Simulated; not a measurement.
Task: All-electron atom: Lr2+ in [Rn] 5f14 7s1 (the NIST ground configuration). Method: scalar-relativistic Kohn-Sham, PBE, spin-polarised, spherical densities, point nucleus; open shells are filled with parallel spins first (spin-orbit coupling, left out, can overturn this in heavy ions); computed with a radial shooting solver on a logarithmic mesh with Libxc functionals. Some entries of the table are withheld. Estimate them.

orbital,occ.,eigenvalue (eV),<r^2> (bohr^2),<r> (bohr)
1s up,1,-154367.5,0.0001855,0.01138
1s down,1,-154367.5,0.0001855,0.01138
2s up,1,-30216.49,0.002731,0.04776
2s down,1,-30216.48,0.002731,0.04776
2p up,3,-23843.22,0.002641,0.04634
2p down,3,-23843.21,0.002641,0.04634
3s up,1,-7903.765,0.01760,0.1238
3s down,1,-7903.763,0.01760,0.1238
3p up,3,-6181.290,0.02000,0.1312
3p down,3,-6181.288,0.02000,0.1312
3d up,5,-4963.137,0.01686,0.1202
3d down,5,-4963.134,0.01686,0.1202
4s up,1,-2152.444,0.07943,0.2653
4s down,1,-2152.437,0.07942,0.2653
4p up,3,-1593.830,0.09657,0.2917
4p down,3,-1593.821,0.09657,0.2917
4d up,5,-1129.488,0.1042,0.3012
4d down,5,-1129.479,0.1042,0.3012
4f up,7,-669.0843,0.09723,0.2897
4f down,7,-669.0765,0.09723,0.2897
5s up,1,-516.1744,0.3191,0.5343
5s down,1,-516.1686,0.3191,0.5343
5p up,3,-335.7811,0.4183,0.6105
5p down,3,-335.7754,0.4182,0.6104
5d up,5,-174.5063,0.5597,0.7021
5d down,5,-174.4926,0.5596,0.7020
6s up,1,-87.6296,1.529,1.170
6s down,1,-87.5596,1.526,1.169
6p up,3,-46.2590,2.529,1.498
6p down,3,-46.0447,2.504,1.491
5f up,7,(1),1.187,0.9878
5f down,7,(2),1.176,0.9845
7s up,1,-18.6702,9.883,2.977
7s down,0,-17.7136,9.644,2.943

Result: 
(1) 5f up eigenvalue (eV): -28.2381
(2) 5f down eigenvalue (eV): -28.1732

The calculation behind this took 0.53 s (wall time) on one thread (processor not recorded).
